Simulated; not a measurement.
Reaction (cleavage of the Sn–B bond): `N[BH][SnH3]` + ethanol → `CC[O][SnH3]` + `BN`

Calculated with an electronic-structure code (gas phase, PBE0-D4/def2-TZVP geometries, no zero-point term in ΔE). CBS: MP2 limit from def2 TZ/QZ plus the TZ coupled-cluster correction, frozen cores. This one scheme is used for every species. Functionals use def2-TZVPP. B3LYP here is the variant with VWN-RPA as its local correlation; programs differ in this. def2 core potentials past Kr. For Sn outer-core shells are correlated without core-valence functions, which leaves a few kJ/mol of doubt a bond. One conformer a species, not always the lowest.

`N[BH][SnH3]`:

Cartesian coordinates in Å:
```
N -0.277 -1.238 1.192
B 0.633 -0.407 0.563
Sn -0.057 1.011 -1.041
H -0.012 -1.888 1.915
H -1.261 -1.259 0.979
H 1.780 -0.470 0.899
H 0.712 0.738 -2.545
H 0.230 2.651 -0.644
H -1.747 0.861 -1.318
```

`CCO`:

Cartesian coordinates in Å:
```
C 0.857 -0.071 0.308
C -0.381 0.051 -0.554
O -1.558 -0.352 0.115
H 1.752 0.201 -0.257
H 0.973 -1.094 0.672
H 0.799 0.595 1.175
H -0.301 -0.605 -1.424
H -0.479 1.078 -0.933
H -1.661 0.195 0.898
```

`CC[O][SnH3]`:

Cartesian coordinates in Å:
```
C -1.314 -0.171 1.523
C -0.058 -0.240 0.686
O -0.320 0.312 -0.583
Sn 1.129 0.373 -1.912
H -2.121 -0.728 1.043
H -1.140 -0.594 2.516
H -1.637 0.866 1.638
H 0.270 -1.288 0.601
H 0.753 0.306 1.195
H 2.392 1.316 -1.252
H 0.403 1.082 -3.274
H 1.645 -1.234 -2.182
```

`BN`:

Z-matrix (Å, degrees):
```
B
N 1 1.385
H 1 1.197 2 119.0
H 1 1.197 2 119.0 3 -180.0
H 2 1.006 1 123.2 3 -0.0
H 2 1.006 1 123.2 3 180.0
```

Question: Is it downhill or uphill in electronic energy at CCSD(T)/CBS, and by how much? (An estimate is asked.)

Answer: the program gave: Downhill: ΔE = -21.1 kJ/mol.

Question: What do these levels give: PBE-D4, B97M-V, B3LYP-D4, CAM-B3LYP-D4, ωB97X-V, PBE, r2SCAN, B3LYP, CAM-B3LYP, LC-ωPBE, HF/def2-SVP, MP2/def2-SVP? (An estimate is asked.)

Answer: the program gave: PBE-D4 -11.1, B97M-V -28.3, B3LYP-D4 -23.5, CAM-B3LYP-D4 -25.2, ωB97X-V -22.1, PBE -9.8, r2SCAN -19.2, B3LYP -21.7, CAM-B3LYP -24.0, LC-ωPBE -15.0, HF/def2-SVP -22.1, MP2/def2-SVP -26.5 kJ/mol.

Largest T1 diagnostic among the species: 0.014.

In def2-TZVPP, CCSD(T) changes the Hartree–Fock value by +13.3 kJ/mol (the triples alone add −0.3 kJ/mol) and MP2 changes it by +10.6 kJ/mol. Leaving LDA and LC-ωPBE aside and taking each functional with its dispersion term where it has one, the values, not all of them listed here, spread over 19.1 kJ/mol, from B97M-V to HSE06-D4. LDA lies +7.8 kJ/mol from PBE without D4. From r2SCAN to r2SCAN0 (25 % exact exchange), in def2-TZVPP and without D4, ΔE moves by +4.7 kJ/mol.

Wall times of runs on species here (6 to 12 atoms): HSE06-D4/def2-TZVPP single point, 0.65 s on 2 threads; PBE0-D4/def2-TZVPP single point (4 runs), 0.65 to 4.1 s each on 2 to 4 threads; CAM-B3LYP-D4/def2-TZVPP single point (4 runs), 0.75 to 4.7 s each on 2 to 4 threads; wB97X-V/def2-TZVPP single point (4 runs), 1.8 to 9 s each on 2 to 4 threads; PBE0-D4/def2-TZVP relaxation (4 runs), 3.3 to 25 s each on 2 to 4 threads; PBE0-D4/def2-TZVP vibrational analysis (4 runs), 9 s to 2.9 min each on 2 to 4 threads. They ran on Arm Neoverse V1 or Arm Neoverse V2 (where recorded). Some hosts were shared, so the times are rough. The program was a development build.
